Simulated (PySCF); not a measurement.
One of the candidates below gave these computed data.

All candidates are C9H10O.

* Rotational structure: rotational constants A, B, C: 2.287, 1.182, 0.791 GHz [PBE0-D3(BJ)/def2-SVP]
* UV, first state: lowest singlet excitation: 5.25 eV (236 nm, f = 0.006) [TDDFT CAM-B3LYP/def2-SVPD]
* Dipole: 0.88 D [CAM-B3LYP/def2-SVPD]
* UV, strongest line: among the 10 lowest singlet transitions: S6 at 6.71 eV (185 nm, f = 0.637) [TDDFT CAM-B3LYP/def2-SVPD]
* 13C NMR: chemical shifts (computed TMS as zero) by class: 155.2 (1 C), 148.9 (1 C), 131.9 (1 C), 131.5 (1 C), 116.9 (1 C), 108.0 (1 C), 53.4 (1 C), 31.1 (1 C), 29.3 (1 C) ppm [GIAO B97-2/pcSseg-1]
* Triplet: lowest triplet excitation (Tamm–Dancoff): 3.98 eV [TDA CAM-B3LYP/def2-SVPD]

Electronic properties: PySCF, gas phase, density fitting. Levels stand in brackets. Geometry: PBE0-D3(BJ)/def2-SVP, one conformer, isolated molecule. NMR values are class means; diastereotopic atoms form classes of their own.

**Question.** Which candidate is it?
A. `CC#CC1=CC(OC)=CC1`
B. `CCC(=O)c1ccccc1`
C. `COc1cccc2c1CC2`

**Answer.** C. It is `COc1cccc2c1CC2`. Numbering: `[CH3:1][O:2][c:3]1[cH:4][cH:5][cH:6][c:7]2[c:8]1[CH2:9][CH2:10]2`. Its formula, C9H10O, gives 5 degrees of unsaturation: 2 rings and 3 π bonds in the structure found (Kekulé form). 9 carbons fall into 9 classes; from least to most shielded: aromatic carbon bearing oxygen [C3] (155.2 ppm), substituted aromatic carbon [C7] (148.9 ppm), substituted aromatic carbon [C8] (131.9 ppm), aromatic CH carbon [C5] (131.5 ppm), aromatic CH carbon [C6] (116.9 ppm), aromatic CH carbon [C4] (108.0 ppm), methoxy carbon [C1] (53.4 ppm), benzylic-type carbon [C10] (31.1 ppm), benzylic-type carbon [C9] (29.3 ppm). The optimised geometry has point group Cs and is an asymmetric top.

The others, at the same levels:
- `CCC(=O)c1ccccc1` fails: its computed lowest singlet excitation is 4.03 eV (308 nm, f = 0.000) (against 5.25 eV), lowest triplet excitation (Tamm–Dancoff) is 3.54 eV (against 3.98 eV) and rotational constant A is 3.466 GHz (against 2.287 GHz).
- `CC#CC1=CC(OC)=CC1` fails: its computed lowest singlet excitation is 4.38 eV (283 nm, f = 0.272) (against 5.25 eV), lowest triplet excitation (Tamm–Dancoff) is 2.66 eV (against 3.98 eV) and rotational constant A is 5.480 GHz (against 2.287 GHz).

Each candidate is one conformer, not necessarily the lowest. The conformers computed, where there is a choice (atom-mapped SMILES and torsion angles):
- `[CH3:1][O:2][c:3]1[cH:4][cH:5][cH:6][c:7]2[c:8]1[CH2:9][CH2:10]2`: C1–O2–C3–C4 0°
- `[CH3:1][CH2:2][C:3](=[O:4])[c:5]1[cH:6][cH:7][cH:8][cH:9][cH:10]1`: C1–C2–C3–O4 -1°, C2–C3–C5–C6 1°
- `[CH3:1][C:2]#[C:3][C:4]1=[CH:5][C:6]([O:7][CH3:8])=[CH:9][CH2:10]1`: C5–C6–O7–C8 180°

Wall time of the runs with 20 atoms in the input: B97-2/pcSseg-1 NMR shielding, 43 s; PBE0-D3(BJ)/def2-SVP geometry optimisation (3 runs), 95 s to 2.2 min each; TDDFT CAM-B3LYP/def2-SVPD (3 runs), 5.5 to 11 min each. They ran on one thread of Intel Xeon Platinum 8559C (where recorded). Each time covers all that its run computed. Some hosts were shared with other jobs.
